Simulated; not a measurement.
Molecule: C$_{2}$H$_{11}$Si$_{3}$, charge 0, multiplicity 2. It need not be the lowest isomer of its formula. SMILES: [Si]([CH2])([SiH3])([SiH3])C
Coordinates optimised at B3LYP-D3(BJ)/def2-TZVP:
```
Si
C 1 1.8357
H 2 1.0843 1 122.37
H 2 1.0847 3 114.65 1 -180.00
C 1 1.8854 2 111.28 3 -180.00
H 5 1.0912 1 111.07 2 -180.00
H 5 1.0918 6 108.03 1 121.59
H 5 1.0918 6 108.03 7 116.83
Si 1 2.3545 2 108.84 3 58.00
H 9 1.4843 1 110.17 2 -54.78
H 9 1.4852 10 108.40 1 -121.64
H 9 1.4857 10 108.25 11 -117.19
Si 1 2.3545 2 108.84 3 -58.00
H 13 1.4843 1 110.17 2 54.78
H 13 1.4852 14 108.40 1 121.64
H 13 1.4857 14 108.25 15 117.19
```
Charge 0, spin multiplicity 2.

Wanted: atomisation energy (electronic, to ground-state atoms); the coupled-cluster value holds the core correlation from cc-pwCVTZ, in kcal/mol. Valence correlation only, unless marked. UHF or UKS for open shells. No spin-orbit coupling. No relativistic terms. CBS(X,Y): correlation extrapolated as X^-3; Hartree-Fock from the larger set. [CCSD(T)-MP2]/basis is that difference in the basis named.

Level to compare with: RI-MP2/CBS(cc-pV(T+d)Z,cc-pV(Q+d)Z)+[CCSD(T)-MP2]/cc-pV(T+d)Z plus the core term, 1251.3 kcal/mol. It is a level with limits of its own, and the differences hold the functionals' basis error too.

Task: Rank these functionals by how close they come to RI-MP2/CBS(cc-pV(T+d)Z,cc-pV(Q+d)Z)+[CCSD(T)-MP2]/cc-pV(T+d)Z, closest first: wB97X-V/def2-TZVPD; BHLYP/def2-TZVPD; PBE/def2-TZVPD; r2SCAN/def2-TZVPD.

Result: r2SCAN/def2-TZVPD (meta-GGA, 1250.8 kcal/mol, difference -0.5), wB97X-V/def2-TZVPD (range-separated hybrid with VV10, 1256.1 kcal/mol, difference 4.8), PBE/def2-TZVPD (GGA, 1239.4 kcal/mol, difference -11.9), BHLYP/def2-TZVPD (global hybrid, 1223.1 kcal/mol, difference -28.2)
